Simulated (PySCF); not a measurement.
GaF₂Br, SMILES [Ga]([F])([F])[Br]. Heavy atoms are numbered as in [Ga:1]([F:2])([F:3])[Br:4].

Geometry: PBE0-D3(BJ)/def2-SVP. The structure was generated by enumeration; whether it is a known compound was not checked.

All values below come from PBE/def2-TZVPD (PySCF).

Mulliken values depend strongly on the basis, most of all with diffuse functions as here. ESP charges are fitted to the potential on shells at 1.4 to 2.0 van der Waals radii. Atomic charges (e), one atom of each kind:

```
atom  ESP fit  IAO  Mulliken  meta-Löwdin
----  -------  ---  --------  -----------
Ga1      0.82  ___      0.68         1.09
F2      -0.33  ___     -0.24        -0.46
Br4     -0.15  ___     -0.20        -0.17
```

Complete the blanks. (The exact figures need the calculation; the answer reports its results.)


- Ga1, IAO: 1.13
- F2, IAO: -0.48
- Br4, IAO: -0.17
